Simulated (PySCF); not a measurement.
# Magnetisability: `BrC1=C(C)CC=C1`, C6H7Br

Molfile (atoms numbered from 1):
```
C6H7Br
     RDKit          3D

 14 14  0  0  0  0  0  0  0  0999 V2000
    1.9669    0.1108   -0.1285 C   0  0  0  0  0  0  0  0  0  0  0  0
    0.4883    0.0947   -0.0034 C   0  0  0  0  0  0  0  0  0  0  0  0
   -0.3330    1.0378    0.4913 C   0  0  0  0  0  0  0  0  0  0  0  0
    0.1856    2.7167    1.1931 Br  0  0  0  0  0  0  0  0  0  0  0  0
   -1.7157    0.6132    0.4271 C   0  0  0  0  0  0  0  0  0  0  0  0
   -1.7541   -0.6091   -0.1150 C   0  0  0  0  0  0  0  0  0  0  0  0
   -0.3661   -1.0584   -0.4421 C   0  0  0  0  0  0  0  0  0  0  0  0
    2.2635    0.0020   -1.1721 H   0  0  0  0  0  0  0  0  0  0  0  0
    2.3743    1.0437    0.2542 H   0  0  0  0  0  0  0  0  0  0  0  0
    2.4057   -0.7170    0.4292 H   0  0  0  0  0  0  0  0  0  0  0  0
   -2.5396    1.2120    0.7691 H   0  0  0  0  0  0  0  0  0  0  0  0
   -2.6237   -1.2101   -0.3035 H   0  0  0  0  0  0  0  0  0  0  0  0
   -0.2489   -1.2602   -1.5090 H   0  0  0  0  0  0  0  0  0  0  0  0
   -0.1038   -1.9766    0.0875 H   0  0  0  0  0  0  0  0  0  0  0  0
  1  2  1  0
  2  3  2  0
  3  4  1  0
  3  5  1  0
  5  6  2  0
  6  7  1  0
  7  2  1  0
  1  8  1  0
  1  9  1  0
  1 10  1  0
  5 11  1  0
  6 12  1  0
  7 13  1  0
  7 14  1  0
M  END
```

Computed with GIAO PBE/pcSseg-1 magnetisability, rotational g tensor and spin-rotation constants, non-relativistic, gas phase in PySCF 2.14.0. Geometry: GFN2-xTB.

The calculation is non-relativistic, which matters for the atoms heavier than Zn.

(1) What are the magnetisability and the molar susceptibility?

(2) Split it along the inertial axes a, b, c into diamagnetic and paramagnetic parts about the centre of mass, with the quadrupole moment.

(3) And the rotational g tensor?

Answers

(1) Isotropic -1363 × 10⁻³⁰ J/T², or -82.1 × 10⁻⁶ cm³/mol; principal values -1659, -1246, -1184 × 10⁻³⁰ J/T², anisotropy 447 × 10⁻³⁰ J/T² (root of half the summed squared differences of the principal values). The susceptibility is in cgs units.

(2) 
```csv
axis,χ (10⁻⁶ cm³/mol),diamagnetic (10⁻⁶ cm³/mol),paramagnetic (10⁻⁶ cm³/mol),summed x² of all electrons (Å²),quadrupole Θ (D Å)
a,-73.3,-489.3,415.9,223.7,+5.16
b,-73.1,-1012.1,939.1,100.4,+1.21
c,-99.9,-1374.8,1275.0,14.9,-6.37
```
Anisotropies 2χaa − χbb − χcc = +26.3 and 2χbb − χaa − χcc = +27.1 × 10⁻⁶ cm³/mol. Θ is traceless in Buckingham's convention.

(3) 
| axis | rotational constant (GHz) | g | nuclear part | electronic part |
| --- | --- | --- | --- | --- |
| a | 3.3374 | -0.0353 | 0.6169 | -0.6522 |
| b | 1.2178 | -0.0117 | 0.5255 | -0.5373 |
| c | 0.9022 | +0.0046 | 0.5450 | -0.5404 |

Asymmetric top; isotopes 79Br, 12C, 1H; no vibrational averaging.

The PySCF run behind this (14 atoms in its input) needed 34 s of wall time on one thread of Arm Neoverse V2, with a peak memory of 0.74 GiB. The host was shared with other jobs, which can slow a run.
